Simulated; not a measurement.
`[AlH2][O]CS[SiH3]` + `CCCS` → `CCC[S][AlH2]` + `OCS[SiH3]`  (ligand exchange at the Al–O bond)

Calculated with an electronic-structure code (gas phase, PBE0-D4/def2-TZVP geometries, no zero-point term in ΔE). CBS: MP2 limit from def2 TZ/QZ plus the TZ coupled-cluster correction, frozen cores. Functionals use def2-TZVPP. B3LYP here is the variant with VWN-RPA as its local correlation; programs differ in this. Each species was taken in one conformer, which may not be the lowest. Close contacts that the SMILES don't draw, and that count in the energies: S···Al 2.50 Å in `[AlH2][O]CS[SiH3]`.

`[AlH2][O]CS[SiH3]`:

Cartesian coordinates in Å:
```
Al -0.757 1.625 -0.437
O -1.808 0.238 -0.094
C -1.192 -0.873 -0.559
S 0.574 -0.383 -1.097
Si 1.584 -0.564 0.807
H -1.101 2.481 -1.726
H 0.010 2.251 0.807
H -1.091 -1.673 0.184
H -1.624 -1.277 -1.483
H 0.589 -0.350 1.882
H 2.158 -1.929 0.896
H 2.657 0.454 0.822
```

`CCCS`:

```xyz
12

C    -0.944   -0.925   -0.283
C    -0.139    0.266   -0.767
C     0.614    0.990    0.335
S     1.944    0.038    1.120
H    -1.653   -0.633    0.498
H    -0.294   -1.702    0.125
H    -1.515   -1.372   -1.099
H    -0.811    0.992   -1.242
H     0.572   -0.052   -1.535
H     1.124    1.869   -0.067
H    -0.068    1.347    1.111
H     1.169   -0.818    1.803
```

`CCC[S][AlH2]`:

Cartesian coordinates in Å:
```
C -2.089 0.348 -0.330
C -0.794 -0.447 -0.325
C 0.065 -0.121 0.881
S 1.574 -1.151 0.986
Al 2.980 0.013 -0.185
H -1.894 1.424 -0.345
H -2.695 0.108 -1.206
H -2.690 0.133 0.558
H -1.007 -1.521 -0.335
H -0.223 -0.239 -1.235
H -0.484 -0.314 1.806
H 0.343 0.935 0.883
H 4.434 -0.570 -0.391
H 2.479 1.403 -0.761
```

`OCS[SiH3]`:

Cartesian coordinates in Å:
```
O 0.869 1.852 0.449
C 0.784 0.998 -0.643
S -0.913 0.399 -1.016
Si -0.951 -1.287 0.278
H 0.591 1.380 1.239
H 1.083 1.572 -1.520
H 1.443 0.128 -0.554
H -2.323 -1.846 0.230
H -0.625 -0.885 1.676
H 0.043 -2.312 -0.138
```

```
         level  ΔE (kcal/mol)
      B3LYP-D4           10.9
       ωB97M-V           11.1
         B3LYP            8.9
CCSD/CBS(def2)           10.0
```

Question: What does CCSD(T)/CBS give? (Best estimate.)

Answer: Computed: +10.5 kcal/mol. The listed levels differ from it by 0.4, 0.6, -1.6, -0.5 kcal/mol.

Largest T1 diagnostic among the species: 0.013.

The D4 term adds +2.0 kcal/mol with B3LYP and +1.0 kcal/mol with PBE0; it sums over pairs of atoms, weighted by their polarisabilities, and B3LYP, whose exchange is more repulsive, gets the larger term. In def2-TZVPP, CCSD(T) changes the Hartree–Fock value by +3.1 kcal/mol (the triples alone add +0.5 kcal/mol) and MP2 changes it by +3.3 kcal/mol.

CCSD(T)/CBS has its own doubt, a few kJ/mol and more with outer-core shells, so smaller differences from it don't rank the levels.

Wall-clock times of runs on species here (10 to 14 atoms): PBE0-D4/def2-TZVPP single point (4 runs), 2.4 to 4.9 s each on 2 to 4 threads; B3LYP-D4/def2-TZVPP single point (4 runs), 3.1 to 8 s each on 2 to 4 threads; B97M-V/def2-TZVPP single point, 14 s on 2 threads; PBE0-D4/def2-TZVP relaxation (4 runs), 14 to 57 s each on 2 to 4 threads; PBE0-D4/def2-TZVP vibrational analysis, 3 min on 2 threads; CCSD(T)/def2-TZVPP single point (4 runs), 72 s to 15 min each on 2 to 4 threads. They ran on Arm Neoverse V1 or Intel Xeon Platinum 8488C. The hosts were shared, and the program was a development build.
